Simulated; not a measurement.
## Abstraction of H: GeH2(CH3)2 + SiHCl2 → GeH2(CH2)(CH3) + SiH2Cl2

Species: GeH2(CH3)2, singlet; SiHCl2 `Cl[SiH]Cl`, doublet; GeH2(CH2)(CH3), doublet; SiH2Cl2 (dichlorosilane (DCS)) `Cl[SiH2]Cl`, singlet. A radical takes H: the energy is the difference in strength between the C–H bond broken and the Si–H bond made.

Shapes, held fixed at every level: PBE0-D4/def2-TZVP. Flexible molecules stand in one conformer, not always the lowest. Programs: an electronic-structure code. The zero-point and thermal change to 298 K, harmonic and unscaled (PBE0-D4/def2-TZVP), is -11.1 kJ/mol.

```csv
level,kind,ΔH(298 K) (kJ/mol),less CCSD(T)/def2-TZVPP,core time (sum over the molecules)
MP2/def2-TZVPP,perturbation theory,+51.8,+9.9,–
PBE-D4/def2-TZVPP,GGA,+63.0,+21.1,27 s
r2SCAN-D4/def2-TZVPP,meta-GGA,+46.1,+4.2,61 s
B3LYP-D4/def2-TZVPP,global hybrid,+48.3,+6.4,50 s
BHLYP-D4/def2-TZVPP,global hybrid,+35.6,-6.3,41 s
B2PLYP/def2-TZVPP,double hybrid,+46.1,+4.2,55 s
CCSD(T)/def2-SVP,coupled cluster or CI,+43.1,+1.2,62 s
CCSD(T)/def2-TZVPP,coupled cluster or CI,+41.9,0.0,18 min
```

The highest level, CCSD(T)/def2-TZVPP, gives ΔH(298 K) = +41.9 kJ/mol; the levels span +35.6 to +63.0. The column of differences is taken from that level and isn't an error. No measured value is set beside it here. Open shells run unrestricted. Relativity is left out for Ge. Outer-core shells of Ge are correlated in most correlated rows, in sets that cover them unevenly. Core time is wall time times threads, on shared x86 and Arm servers, and rough.

Run times: 32 timed runs behind this (inputs of 4 to 11 atoms) needed 0.55 s to 4.2 min of wall time each (median 5.5 s), on 2 to 4 threads of Arm Neoverse V1 (where recorded), plus one NVIDIA H100 GPU for one of the runs. Some hosts and some GPUs were shared, so the times are rough. The program was a development build.
